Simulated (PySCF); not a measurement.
The geometry has Td symmetry (within 0.05 Å) and had no frequency check at the DFT level, so a distortion to lower symmetry isn't ruled out.

Excitations are Tamm–Dancoff values on a coarser integration grid. The basis has no diffuse functions, so Rydberg states are missing or too high.

## Ge6Si4H16 zinc-blende nanodot `[GeH2]1[SiH]2[GeH2][SiH]3[GeH2][SiH]1[GeH2][SiH]([GeH2]2)[GeH2]3` (charge 0, multiplicity 1)

Method: PBE-D3(BJ)/def2-SVP (PySCF).

The HOMO comes out as -6.64 eV and the dipole moment is 0.00 D. The LUMO comes out as -1.59 eV and the HOMO–LUMO gap is 5.05 eV. The S1 excitation (TDA) is 5.18 eV and the S1 oscillator strength comes out as 0.000. The total energy is -370764.53 eV and the cost is about 40 core-minutes (a rough figure).

Bond lengths (Å): Ge1–Si2 2.401, Ge1–Si6 2.401, Ge1–H11 1.556, Ge1–H12 1.556, Si2–Ge3 2.401, Si2–Ge9 2.401, Si2–H13 1.511, Ge3–Si4 2.401, Ge3–H14 1.556, Ge3–H15 1.556, Si4–Ge5 2.401, Si4–Ge10 2.401, Si4–H16 1.511, Ge5–Si6 2.401, Ge5–H17 1.556, Ge5–H18 1.556, Si6–Ge7 2.401, Si6–H19 1.511, Ge7–Si8 2.401, Ge7–H20 1.556, Ge7–H21 1.556, Si8–Ge9 2.401, Si8–Ge10 2.401, Si8–H22 1.511, Ge9–H23 1.556, Ge9–H24 1.556, Ge10–H25 1.556, Ge10–H26 1.556. Angles (°): Si2–Ge1–Si6 109.7, Si2–Ge1–H11 109.8, Si2–Ge1–H12 109.8, Si6–Ge1–H11 109.8, Si6–Ge1–H12 109.8, H11–Ge1–H12 107.8, Ge1–Si2–Ge3 109.3, Ge1–Si2–Ge9 109.4, Ge1–Si2–H13 109.6, Ge3–Si2–Ge9 109.4, Ge3–Si2–H13 109.6, Ge9–Si2–H13 109.6, Si2–Ge3–Si4 109.7, Si2–Ge3–H14 109.8, Si2–Ge3–H15 109.8, Si4–Ge3–H14 109.8, Si4–Ge3–H15 109.8, H14–Ge3–H15 107.8, Ge3–Si4–Ge5 109.4, Ge3–Si4–Ge10 109.4, Ge3–Si4–H16 109.6, Ge5–Si4–Ge10 109.3, Ge5–Si4–H16 109.6, Ge10–Si4–H16 109.6, Si4–Ge5–Si6 109.7, Si4–Ge5–H17 109.8, Si4–Ge5–H18 109.8, Si6–Ge5–H17 109.8, Si6–Ge5–H18 109.8, H17–Ge5–H18 107.8, Ge1–Si6–Ge5 109.4, Ge1–Si6–Ge7 109.4, Ge1–Si6–H19 109.6, Ge5–Si6–Ge7 109.4, Ge5–Si6–H19 109.6, Ge7–Si6–H19 109.6, Si6–Ge7–Si8 109.7, Si6–Ge7–H20 109.8, Si6–Ge7–H21 109.8, Si8–Ge7–H20 109.9, Si8–Ge7–H21 109.8, H20–Ge7–H21 107.8, Ge7–Si8–Ge9 109.3, Ge7–Si8–Ge10 109.4, Ge7–Si8–H22 109.6, Ge9–Si8–Ge10 109.4, Ge9–Si8–H22 109.6, Ge10–Si8–H22 109.6, Si2–Ge9–Si8 109.7, Si2–Ge9–H23 109.8, Si2–Ge9–H24 109.8, Si8–Ge9–H23 109.8, Si8–Ge9–H24 109.8, H23–Ge9–H24 107.8, Si4–Ge10–Si8 109.7, Si4–Ge10–H25 109.8, Si4–Ge10–H26 109.8, Si8–Ge10–H25 109.8, Si8–Ge10–H26 109.8, H25–Ge10–H26 107.8.
